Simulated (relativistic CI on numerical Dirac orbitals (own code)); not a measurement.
**Mt¹⁷⁺: q coefficients and field-shift factors**

These numbers are calculated, not measured: Dirac-Coulomb-Breit CI, KLI orbitals optimised for each configuration, derivatives by finite differences, unscaled Slater integrals, QED left out (own radial code, finite nucleus).

CI space (outside the closed core [Rn]): 5f6, 5f5 7s, 5f4 7s2. Levels of other configurations are missing.

With x = (α/α₀)² − 1 an excitation energy changes as ω = ω₀ + qx; K = 2q/ω₀ is the relative enhancement. Terms are leading LS components, so labels can repeat. The field-shift factor is F = δν/δ⟨r²⟩ for the transition from the lowest level.

Lowest level 5f6 5D_0.

```tsv
Level	ω₀ (cm⁻¹)	q (cm⁻¹)	F (GHz/fm²)
5f6 5D_1	31436.2	41540	21.3
5f6 7F_2	50950.5	57360	30.7
5f6 3H_6	61611.8	39640	25.7
5f6 7F_3	62000.6	59600	33.4
5f6 7F_4	69548.5	60620	35
5f6 7F_5	72656.0	57270	34.2
5f6 7F_0	74483.9	79180	43.1
5f6 3F_2	87827.7	61950	38.7
5f6 7F_6	89946.6	81330	46.5
5f6 7F_3	93716.6	70050	42.7
5f6 7F_1	94294.9	87140	49.4
5f6 7F_4	100093.7	74160	45.4
5f6 7F_5	102036.1	78490	47.4
5f6 5L_7	102706.0	77350	47.1
5f6 5D_2	107380.8	85080	50.8
5f6 3H_5	111023.7	73220	46.9
5f6 3M_10	112838.3	76540	48.6
5f6 3F_3	113600.1	81580	50.5
5f6 5L_8	113686.6	80050	50
5f6 5H_4	114696.2	81390	50.7
5f6 5G_2	116579.4	79250	50.1
5f6 5L_6	117322.6	91390	54.9
5f6 5L_9	120610.1	82460	52.1
```

At this charge energies of transitions that change n are usually good to better than 1 %, and those within a shell (Δn = 0) to a few per cent. Terms inside the open d or f shell come out 10 to 20 % too wide with unscaled integrals.

Task: Which transition from the lowest level has the largest |K|?

Result: 5f6 5D_1 at 31436.2 cm⁻¹, K = 2.64.
